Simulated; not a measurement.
Results of a calculation; reference values are marked as such.
The radium ion Ra2+ inside a hard spherical wall (all orbitals vanish at R), configuration held at [Rn] and not refilled when levels cross. Level of theory: scalar-relativistic Kohn-Sham, r2SCAN, spin-polarised, spherical densities, finite nucleus; meta-GGA in the generalised Kohn-Sham scheme; Fermi nuclear charge, rms radius 5.7211 fm (a radial shooting solver on a logarithmic mesh with Libxc functionals). Eigenvalues in eV for spin up, with the zero of energy where the potential of the charges vanishes at infinity; a dash marks a level that is unbound or too diffuse for the functional's potential to be trusted. A positive occupied level is held by the wall or, in an anion where self-interaction has pushed it up, behind a barrier. The pressure on the wall is -dE/dV.

| R (bohr) | E (hartree) | kinetic (hartree) | e(5p) | e(5d) | e(6s) | e(6p) | e(7s, empty) | e(6d, empty) | pressure (GPa) |
|---|---|---|---|---|---|---|---|---|---|
| free | -24965.3845 | 28833.291 | -175.31 | -82.943 | -48.029 | -29.107 | -11.220 | -10.765 | 0 |
| 12 | -24965.3845 | 28833.291 | -175.31 | -82.943 | -48.029 | -29.107 | -11.219 | -10.765 | < 0.0001 |
| 8 | -24965.3845 | 28833.291 | -175.31 | -82.942 | -48.028 | -29.106 | -11.072 | -10.725 | 0.000985 |
| 7 | -24965.3843 | 28833.293 | -175.31 | -82.936 | -48.023 | -29.102 | -10.751 | -10.628 | 0.0162 |
| 5 | -24965.3665 | 28833.486 | -174.88 | -82.522 | -47.693 | -28.746 | -6.764 | -9.115 | 3.96 |
| 4 | -24965.2057 | 28834.749 | -172.75 | -80.475 | -46.073 | -26.789 | 3.660 | -4.550 | 58.9 |
| 3 | -24963.7191 | 28843.152 | -163.37 | -71.685 | -37.989 | -15.817 | 44.387 | 14.927 | 979 |
| 2.5 | -24960.1424 | 28859.896 | -150.83 | -60.053 | -23.787 | 3.724 | 103.38 | 45.083 | 4660 |
| 1.5 | -24890.5059 | 29113.528 | -53.260 | 45.352 | 181.24 | 255.50 | 651.18 | 351.88 | 240000 |

Cost: 9 timed runs behind this needed 0.25 to 0.32 s of wall time each (median 0.29 s), on one thread (processor not recorded).
